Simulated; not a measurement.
Es83+, 16 electrons, occupied as [He] 2s2 2p5.75 3s2 3p4 4s0.25 (fractional occupations, a model configuration). Calculated with a radial shooting solver on a logarithmic mesh with Libxc functionals: scalar-relativistic Kohn-Sham, r2SCAN, spin-polarised, spherical densities, finite nucleus; open shells are filled with parallel spins first (spin-orbit coupling, left out, can overturn this in heavy ions); meta-GGA in the generalised Kohn-Sham scheme; Fermi nuclear charge, rms radius 5.85 fm (estimated from 0.836 A^(1/3) + 0.57 fm).

Normalised radial functions P(r) = r R(r), r in bohr:

```
   r/bohr * 2p up, o 4s down (the largest magnitude, 4.37, reaches the edge; | marks zero, & curves that meet)
 0.000509                             * o
0.0006419                             * o
0.0008095                             *  o
 0.001021                             *  o
 0.001287                             *  o
 0.001611                             |*  o
 0.002031                             |*  o
 0.002562                             |*  o
  0.00323                             | *  o
 0.004074                             |  * o
 0.005138                             |   *o
 0.006479                             |   o *
 0.008171                             |   o   *
  0.01031                             | o       *
  0.01289                             o            *
  0.01626                           o |                *
   0.0205                         o   |                    *
  0.02586                       o     |                        *
  0.03261                      o      |                          *
  0.04113                       o     |                          *
  0.05186                           o |                        *
  0.06541                             |   o               *
  0.08249                             |        o   *
   0.1032                             |      *  o
   0.1301                             |  *o
   0.1641                       o     |*
    0.207               o             *
    0.261              o              *
   0.3292                   o         *
   0.4151                         o   *
   0.5236                            o*
   0.6603                             &
```

2p up: eigenvalue -29508 eV, 0 radial nodes, <r> = 0.0481 bohr, 90 % of the charge inside 0.0786 bohr. 4s down (empty): eigenvalue -7168.8 eV, 3 radial nodes at r = 0.0133, 0.0556, 0.143 bohr, <r> = 0.236 bohr, 90 % of the charge inside 0.334 bohr.

The calculation behind this took 0.11 s on one thread (processor not recorded).
